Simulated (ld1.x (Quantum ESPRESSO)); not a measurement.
Pseudopotential generation for N: PAW, PBE, non-relativistic.

ld1.x (Quantum ESPRESSO) 7.5 was run on this input:

```
&input
   title='N', zed=7., rel=0, dft='PBE', iswitch=3,
   config='[He] 2s2 2p3',
   nld=2, rlderiv=1.60, eminld=-3.0, emaxld=5.0, deld=0.02
 /
 &inputp
   pseudotype=3, lpaw=.true., tm=.true., lloc=-1, rcloc=0.70,
   nlcc=.true., new_core_ps=.true., rcore=0.85,
   which_augfun='BESSEL', rmatch_augfun=0.60,
   file_pseudopw='N.UPF', file_wfcaegen='ae.wfc', file_wfcncgen='nc.wfc', file_beta='beta', file_chi='chi', file_wfcusgen='us.wfc'
 /
4
2S  1  0   2.00   0.00  0.75  0.90  0.0
2S  1  0   0.00   1.80  0.75  0.90  0.0
2P  2  1   3.00   0.00  1.20  1.45  0.0
2P  2  1   0.00   1.65  1.20  1.45  0.0
 &test
   configts(1)='2s2 2p3'
 /
```

Command:

```bash
ld1.x < N.in > N.out
```

Output (shortened: banner, matrices, multipoles, cross overlaps and the repeated all-electron block are left out):

```
Program LD1 v.7.5
     --------------------------- All-electron run ----------------------------

     N

     atomic number is  7.00
     dft =PBE   lsd =0 sic =0 latt =0  beta=0.20 tr2=1.0E-14
     Exchange-correlation= PBE
                           (   1   4   3   4   0   0   0)
     mesh =1085 r(mesh) =  99.89202 a.u. xmin = -7.00 dx = 0.01250
     1 Ry =  13.60569312 eV

     n l     nl                  e(Ry)          e(Ha)          e(eV)
     1 0     1S 1( 2.00)       -28.2585       -14.1293      -384.4769
     2 0     2S 1( 2.00)        -1.3640        -0.6820       -18.5577
     2 1     2P 1( 3.00)        -0.5215        -0.2607        -7.0948

     final scf error:  4.0E-15 reached in  29 iterations

     Etot =    -108.842527 Ry,     -54.421263 Ha,   -1480.878020 eV

     Ekin =     108.503513 Ry,      54.251756 Ha,    1476.265496 eV
     Encl =    -255.957393 Ry,    -127.978697 Ha,   -3482.477748 eV
     Eh   =      51.734998 Ry,      25.867499 Ha,     703.890506 eV
     Exc  =     -13.123644 Ry,      -6.561822 Ha,    -178.556274 eV

     normalization and overlap integrals

     s(1S/1S) =  1.000000  <r> =   0.2299  <r2> =    0.0715  r(max) =   0.1483
     s(2S/2S) =  1.000000  <r> =   1.3207  <r2> =    2.1186  r(max) =   1.0167
     s(2P/2P) =  1.000000  <r> =   1.4840  <r2> =    2.9187  r(max) =   0.9793

     ------------------------ End of All-electron run ------------------------

     --------------------- Generating PAW atomic setup --------------------

      Generating local potential from pseudized AE potential:
      Matching radius rcloc =   0.7000

      Local pseudo, rcloc= 0.708 Estimated cut-off energy=    47.05 Ry

      Computing core charge for nlcc:

       r > 0.85 : true rho core
      Core charge pseudized with two Bessel functions
      Integrated core pseudo-charge :   0.15
      Wfc-us  2S rcutus= 0.909  Estimated cut-off energy=    52.46 Ry
      Wfc-us  2S rcutus= 0.909  Estimated cut-off energy=    57.81 Ry
      Wfc-us  2P rcutus= 1.461  Estimated cut-off energy=    36.25 Ry
      Wfc-us  2P rcutus= 1.461  Estimated cut-off energy=    54.71 Ry

     Required augmentation: BESSEL   radius:    0.600000
     Suggested rho cutoff for augmentation: 150.63 Ry

     Estimated PAW energy =  -27.592430 Ryd

     ------------------- End of pseudopotential generation -------------------

     Computing logarithmic derivative in   1.60458
     Computing logarithmic derivative in   1.60458
     Computing the partial wave expansion
     R is outside the sphere for l=    0 j= 0.00
     R is outside the sphere for l=    0 j= 0.00
     R is outside the sphere for l=    1 j= 0.00
     R is outside the sphere for l=    1 j= 0.00

     ---------------------- Testing the pseudopotential ----------------------

     N

     atomic number is  7.00   valence charge is  5.00
     dft = SLA  PW   PBX  PBC   lsd =0 sic =0 latt =0  beta=0.20 tr2=1.0E-14
     mesh =1085 r(mesh) =  99.89202 xmin = -7.00 dx = 0.01250

     n l     nl             e AE (Ry)        e PS (Ry)    De AE-PS (Ry)
     1 0     2S   1( 2.00)       -1.36397       -1.36397        0.00000
     2 1     2P   1( 3.00)       -0.52146       -0.52146        0.00000

     eps = 9.8E-22  iter =  1

     Etot =    -108.842527 Ry,     -54.421263 Ha,   -1480.878020 eV
     Etotps =   -27.592430 Ry,     -13.796215 Ha,    -375.414130 eV

     Ekin =      20.431662 Ry,      10.215831 Ha,     277.986922 eV
     Encl =     -51.233003 Ry,     -25.616501 Ha,    -697.060515 eV
     Ehrt =      16.332555 Ry,       8.166278 Ha,     222.215737 eV
     Ecxc =     -13.123644 Ry,      -6.561822 Ha,    -178.556274 eV
     (Ecc =      -0.143282 Ry,      -0.071641 Ha,      -1.949451 eV)

     ---------------------- End of pseudopotential test ----------------------
```

Generation and configuration tests took about 0.85 s on one core of a shared server CPU.
